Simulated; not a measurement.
Relaxation of [TaCl4]+ (intended: SMILES [Cl][Ta+]([Cl])([Cl])[Cl]; every atom displaced at random, sigma 0.10 A). Method: PBE0/def2-TZVP with def2 ECPs, restricted.

Input:
```yaml
crystal:
  periodic: [false, false, false]
  atoms:
    - { symbol: Ta, position_ang: [0.0425, 0.1154, -0.1264] }
    - { symbol: Cl, position_ang: [1.757, -0.7325, -1.1521] }
    - { symbol: Cl, position_ang: [0.4976, 0.4475, 2.1604] }
    - { symbol: Cl, position_ang: [-0.9678, 1.758, -0.8769] }
    - { symbol: Cl, position_ang: [-1.3293, -1.5885, -0.0051] }
basis:
  gaussian: { orbitals: def2-TZVP }
hamiltonian:
  xc: pbe0
total_charge: 1
magnetization:
  spin_polarized: false
relax:
  f_tol: 0.004
  max_steps: 150
  escape_saddle: false
```

Output:

```
[...]
integrals: 0.16 GiB planned
1480 factors; their error is unknown
mean field: 1.32 GiB planned
mean field evaluation 1: about -51623.5209 eV, gradient 3.3e1 eV
mean field evaluation 2: about -51619.5858 eV, gradient 5.5e1 eV
mean field evaluation 4: about -51625.8154 eV, gradient 3.5e0 eV
mean field evaluation 8: about -51625.8450 eV, gradient 1.8e-1 eV
mean field evaluation 16: about -51625.9947 eV, gradient 1.5e-4 eV
mean field -51625.99470197 eV, -1897.2203119415 hartree, gradient 2.3e-5 eV, S^2 0.000000; 0 other end points of the search recorded, 0 dependent functions left out
the calculation of the forces begins
reference -51625.99473334 eV, -1897.2203130943 hartree; 40, 40 occupied and 148, 148 virtual orbitals, 1480 factors
relax step   1: F+E_penalty+E_count = -51625.99470197 eV  Δ(F+E_penalty+E_count) = +0.000e0 eV  max|allowed force component| = 5.256e0 eV/Å  Δτ_max = 0.0000 Å  (29 SCF iters, accepted)
these checks for a lower state are left out or cut short: starts, cluster_reference, orbital_swaps, neighbouring_geometries, increment
integrals: 0.16 GiB planned
1480 factors; their error is unknown
mean field: 1.32 GiB planned
mean field -51626.49690838 eV, -1897.2387676864 hartree, gradient 4.3e-5 eV, S^2 0.000000; 0 other end points of the search recorded, 0 dependent functions left out
the calculation of the forces begins
reference -51626.49694001 eV, -1897.2387688487 hartree; 40, 40 occupied and 148, 148 virtual orbitals, 1480 factors
relax step   2: F+E_penalty+E_count = -51626.49690838 eV  Δ(F+E_penalty+E_count) = -5.022e-1 eV  max|allowed force component| = 2.635e0 eV/Å  Δτ_max = 0.1978 Å  (37 SCF iters, accepted)
these checks for a lower state are left out or cut short: starts, cluster_reference, orbital_swaps, neighbouring_geometries, increment
integrals: 0.16 GiB planned
1480 factors; their error is unknown
mean field: 1.33 GiB planned
mean field evaluation 32: about -51626.6592 eV, gradient 4.8e-5 eV
mean field -51626.65918154 eV, -1897.2447311151 hartree, gradient 4.8e-5 eV, S^2 0.000000; 0 other end points of the search recorded, 0 dependent functions left out
the calculation of the forces begins
reference -51626.65921306 eV, -1897.2447322735 hartree; 40, 40 occupied and 148, 148 virtual orbitals, 1480 factors
relax step   3: F+E_penalty+E_count = -51626.65918154 eV  Δ(F+E_penalty+E_count) = -1.623e-1 eV  max|allowed force component| = 2.386e-1 eV/Å  Δτ_max = 0.0913 Å  (32 SCF iters, accepted)
these checks for a lower state are left out or cut short: starts, cluster_reference, orbital_swaps, neighbouring_geometries, increment
integrals: 0.16 GiB planned
1480 factors; their error is unknown
mean field: 1.32 GiB planned
mean field -51626.66328210 eV, -1897.2448818078 hartree, gradient 4.1e-5 eV, S^2 0.000000; 0 other end points of the search recorded, 0 dependent functions left out
the calculation of the forces begins
reference -51626.66331364 eV, -1897.2448829672 hartree; 40, 40 occupied and 148, 148 virtual orbitals, 1480 factors
relax step   4: F+E_penalty+E_count = -51626.66328210 eV  Δ(F+E_penalty+E_count) = -4.101e-3 eV  max|allowed force component| = 6.950e-3 eV/Å  Δτ_max = 0.0108 Å  (28 SCF iters, accepted)
these checks for a lower state are left out or cut short: starts, cluster_reference, orbital_swaps, neighbouring_geometries, increment
integrals: 0.16 GiB planned
1480 factors; their error is unknown
mean field: 1.32 GiB planned
mean field -51626.66328757 eV, -1897.2448820091 hartree, gradient 3.6e-5 eV, S^2 0.000000; 0 other end points of the search recorded, 0 dependent functions left out
the calculation of the forces begins
reference -51626.66331912 eV, -1897.2448831684 hartree; 40, 40 occupied and 148, 148 virtual orbitals, 1480 factors
relax step   5: F+E_penalty+E_count = -51626.66328757 eV  Δ(F+E_penalty+E_count) = -5.476e-6 eV  max|allowed force component| = 1.392e-4 eV/Å  Δτ_max = 0.0005 Å  (29 SCF iters, accepted)
integrals: 0.16 GiB planned
1480 factors; their error is unknown
mean field: 1.32 GiB planned
mean field -51626.66328757 eV, -1897.2448820091 hartree, gradient 3.6e-5 eV, S^2 0.000000; 1 other end points of the search recorded, 0 dependent functions left out
the calculation of the forces begins
reference -51626.66331912 eV, -1897.2448831684 hartree; 40, 40 occupied and 148, 148 virtual orbitals, 1480 factors
Total energy: -51626.66331912 eV, -1897.2448831684 hartree
Atom 0 at     0.000056    -0.000019    -0.000007 Å, force     0.000077    -0.000139     0.000022 eV/Å
Atom 1 at     1.796508    -0.595014    -1.139236 Å, force     0.000021     0.000014    -0.000008 eV/Å
Atom 2 at     0.570065     0.469056     2.081870 Å, force     0.000004     0.000101    -0.000010 eV/Å
Atom 3 at    -0.907200     1.783896    -0.934716 Å, force    -0.000028     0.000029     0.000047 eV/Å
Atom 4 at    -1.459429    -1.658018    -0.008011 Å, force    -0.000075    -0.000004    -0.000051 eV/Å
Dipole moment:     0.000028    -0.000008    -0.000001 e Å
```

Vibrations at the relaxed geometry, end of the output:

```
1480 factors; their error is unknown
mean field: 1.33 GiB planned
mean field evaluation 224: about -51626.6632 eV, gradient 2.8e-6 eV
mean field -51626.66323012 eV, -1897.2448798977 hartree, gradient 2.8e-6 eV, S^2 0.000000; 0 other end points of the search recorded, 0 dependent functions left out
the calculation of the forces begins
reference -51626.66326189 eV, -1897.2448810652 hartree; 40, 40 occupied and 148, 148 virtual orbitals, 1480 factors
Total energy: -51626.66326518 eV, -1897.2448811862 hartree
Atom 0 at     0.000056    -0.000019    -0.000007 Å, force    -0.000561     0.000147     0.000018 eV/Å
Atom 1 at     1.796508    -0.595014    -1.139236 Å, force    -0.000229     0.000164     0.000327 eV/Å
Atom 2 at     0.570065     0.469056     2.081870 Å, force     0.000002    -0.000180    -0.000652 eV/Å
Atom 3 at    -0.907200     1.783896    -0.934716 Å, force     0.000365    -0.000535     0.000275 eV/Å
Atom 4 at    -1.459429    -1.658018    -0.008011 Å, force     0.000423     0.000404     0.000032 eV/Å
Dipole moment:     0.000027    -0.000008    -0.000001 e Å
Vibrations: 120.42 120.42 120.43 125.13 125.13 451.82 469.67 469.67 469.68 cm⁻¹, zero-point energy 0.153267 eV
```

Outcome: the intended bonds are there; minimum. Spin–orbit coupling is left out, which matters for heavy atoms. Bonds are judged by distance (1.2 times the sum of covalent radii, 1.32 for bridging hydrogen, 1.5 where pieces are held stiffly; atoms across a flat four-ring of two O, N, S or halogen bridges, and doubly bridged s-block atoms, are not joined).
